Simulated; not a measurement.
Reactions of `[CH3][AlH][CH2]CCl`.

Calculated with an electronic-structure code (gas phase, PBE0-D4/def2-TZVP geometries, no zero-point term in ΔE). CCSD(T)/CBS is the MP2 limit (def2-TZVPP, def2-QZVPP) plus CCSD(T) − MP2 in def2-TZVPP, frozen cores. This one scheme is used for every species. Elements past krypton have def2 core potentials. For I outer-core shells are correlated without core-valence functions, which leaves a few kJ/mol of doubt a bond. Each species was taken in one conformer, which may not be the lowest.

Question: Order these by ΔE at CCSD(T)/CBS, lowest first. (Estimate.)
A. `[CH3][AlH][CH2]CCl` + H₂ → `C[CH2][AlH][CH3]` + HCl
B. `[CH3][AlH][CH2]CCl` + `OBOCF` → `[CH3][AlH][BH]O` + `FCOCCCl`
C. `[CH3][AlH][CH2]CCl` + `BC[SiH2]CF` → `[F][AlH][CH2]CCl` + `BC[SiH2]CC`
D. `[CH3][AlH][CH2]CCl` + H–F → `[F][AlH][CH2]CCl` + CH₄
E. `[CH3][AlH][CH2]CCl` + `BB[SiH2]F` → `[CH3][AlH][SiH2]F` + `BBCCCl`
F. `[CH3][AlH][CH2]CCl` + `CI` → `[CH3][AlH][CH3]` + `ClCCI`
G. `[CH3][AlH][CH2]CCl` + H–F → `[CH3][AlH][CH2]F` + `CCl`
H. `[CH3][AlH][CH2]CCl` + `N=C=O` → `[CH3][AlH][N]=C=O` + `CCCl`

Answer: C (-258.6 kJ/mol), D (-196.7 kJ/mol), H (-163.1 kJ/mol), A (-67.3 kJ/mol), F (-11.9 kJ/mol), E (-2.5 kJ/mol), G (+83.7 kJ/mol), B (+247.9 kJ/mol).

Largest T1 diagnostic: 0.018, for `N=C=O`.

Wall times of runs on species here (2 to 16 atoms): PBE0-D4/def2-TZVPP single point (23 runs), 0.05 to 4.9 s each; PBE0-D4/def2-TZVP vibrational analysis (19 runs), 0.15 s to 2.7 min each. They ran on 2 to 4 threads of various AMD EPYC, Arm Neoverse and Intel Xeon processors (where recorded). Some hosts were shared, and the program was a development build.
